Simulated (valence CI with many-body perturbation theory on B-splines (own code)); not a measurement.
Fl63+: magnetic and hyperfine properties of the levels

Calculated by relativistic CI+MBPT: five valence electrons over a frozen Dirac-Fock core [Kr] 4d10, a basis of 7 s, 7 p, 7 d, 7 f, 4 g, 2 h functions for each j, with the one-electron correlation potential Σ1 (screened to all orders), the two-electron term Σ2, the three-electron term Σ3, Breit, model QED; selected single and double excitations, second order for the rest, scaled by the run's own slope (own B-spline code, finite nucleus).

The last digits are not significant, and no measured levels were compared; by estimate large intervals hold to a few tenths of a per cent, small ones and those within an open d or f shell to about a per cent. Among the levels kept, up to 440 cm⁻¹ of a level comes from second order outside the variational space, and about a tenth of that is noise between levels of different J, which matters for small intervals. Only levels of the ground parity were solved; by the run's estimate the other parity begins above the list, which can be wrong where configurations are misplaced. The start configuration was taken from a lighter ion of the sequence.

A/g_I is the dipole constant over the nuclear g factor μ/I (μ in nuclear magnetons, uniformly magnetised nucleus), B/Q the quadrupole constant per barn. Both hold the static response of the core; the bare values leave it out. Large factors of s and p1/2 electrons are usually good to 5 to 10 %; those of open d and f shells near neutrality can be off by tens of per cent, and small factors of p3/2, d and f electrons come from cancelling terms and can be off by a factor of two or in sign, in half-filled shells by more. B is blank for J = 1/2, where it vanishes, and for nearly pure S terms. Energies count from the lowest level.

Levels are named by their leading jj configuration (3d3/2^4 stands for four electrons in 3d with j = 3/2), which in mixed levels can hold well under half, so a name can repeat and another be missing. Letters in brackets count levels of one name in rising energy.

```tsv
Level	E (cm⁻¹)	g	A/g_I (MHz)	A/g_I bare	B/Q (MHz/b)	B/Q bare
(4f5/2^5) J=5/2	0	0.790	31800	31200	-35000	-31300
(4f5/2^4 4f7/2) J=7/2 [a]	340100	0.991	21500	22100	-28900	-26000
(4f5/2^4 4f7/2) J=5/2 [a]	354580	0.910	26100	26300	-21000	-18300
(4f5/2^4 4f7/2) J=3/2 [a]	363630	0.826	31500	31400	-10800	-9250
(4f5/2^4 4f7/2) J=1/2	386280	0.035	71500	66200		
(4f5/2^4 4f7/2) J=15/2	388150	0.982	22900	23700	8830	6720
(4f5/2^4 4f7/2) J=9/2 [a]	404330	0.997	21800	22600	-9460	-8760
(4f5/2^4 4f7/2) J=11/2 [a]	417340	0.988	22500	23400	1130	578
(4f5/2^4 4f7/2) J=13/2	424280	0.979	23100	23900	-466	-1070
(4f5/2^4 4f7/2) J=7/2 [b]	449420	1.026	20400	21500	3060	2620
(4f5/2^4 4f7/2) J=9/2 [b]	476320	1.030	20700	21900	23900	21000
(4f5/2^4 4f7/2) J=5/2 [b]	494100	1.181	13100	15300	7820	6630
(4f5/2^4 4f7/2) J=11/2 [b]	510330	1.052	20000	21400	47800	41800
(4f5/2^4 4f7/2) J=3/2 [b]	516950	1.424	-118	3510	20900	18200
(4f5/2^4 4f7/2) J=7/2 [c]	634870	1.187	13100	15500	54400	47600
(4f5/2^3 4f7/2^2) J=9/2 [a]	712250	1.057	17700	18600	-23600	-21100
(4f5/2^3 4f7/2^2) J=5/2 [a]	728000	0.923	25800	26200	-22500	-19900
(4f5/2^3 4f7/2^2) J=15/2 [a]	735360	1.041	20000	21200	-3720	-4090
(4f5/2^3 4f7/2^2) J=7/2 [a]	735630	1.087	16000	17100	-1540	-1360
(4f5/2^3 4f7/2^2) J=3/2 [a]	742830	0.787	32100	31500	698	420
(4f5/2^3 4f7/2^2) J=11/2 [a]	744470	1.047	19000	20000	-14800	-13300
(4f5/2^3 4f7/2^2) J=1/2	744590	0.154	69600	66200		
(4f5/2^3 4f7/2^2) J=13/2 [a]	752250	1.040	19800	20900	-9890	-9170
(4f5/2^3 4f7/2^2) J=17/2 [a]	752580	1.015	20900	21800	20900	17900
(4f5/2^3 4f7/2^2) J=5/2 [b]	766150	1.178	11500	13200	872	924
(4f5/2^3 4f7/2^2) J=7/2 [b]	779640	0.968	24000	24800	-1500	-1380
(4f5/2^3 4f7/2^2) J=9/2 [b]	782110	1.074	17800	19100	18600	16100
(4f5/2^3 4f7/2^2) J=21/2	787760	1.019	21100	22200	44300	38300
(4f5/2^3 4f7/2^2) J=15/2 [b]	789030	1.001	21500	22400	4440	3840
(4f5/2^3 4f7/2^2) J=19/2	790090	1.018	20900	22000	33600	29000
(4f5/2^3 4f7/2^2) J=3/2 [b]	792390	1.612	-12700	-8700	13400	11600
(4f5/2^3 4f7/2^2) J=9/2 [c]	796670	1.033	20100	21200	616	458
(4f5/2^3 4f7/2^2) J=17/2 [b]	797240	0.991	22400	23300	-256	-199
(4f5/2^3 4f7/2^2) J=13/2 [b]	799940	0.995	22600	23600	2090	1710
(4f5/2^3 4f7/2^2) J=11/2 [b]	800070	0.992	22400	23400	148	11.9
(4f5/2^3 4f7/2^2) J=13/2 [c]	809410	1.007	21200	22100	47.7	93.5
(4f5/2^3 4f7/2^2) J=9/2 [d]	820080	1.031	20600	21800	2770	2240
(4f5/2^3 4f7/2^2) J=11/2 [c]	821400	1.128	15200	16900	35900	31300
(4f5/2^3 4f7/2^2) J=5/2 [c]	829540	0.853	29700	29700	16900	14700
(4f5/2^3 4f7/2^2) J=15/2 [c]	836830	1.055	19000	20300	12100	9900
```

Time and hardware: the run behind this took 7.3 min of wall time on one thread of Intel Xeon at 2.3 GHz. The host was shared with other jobs, which can slow a run.
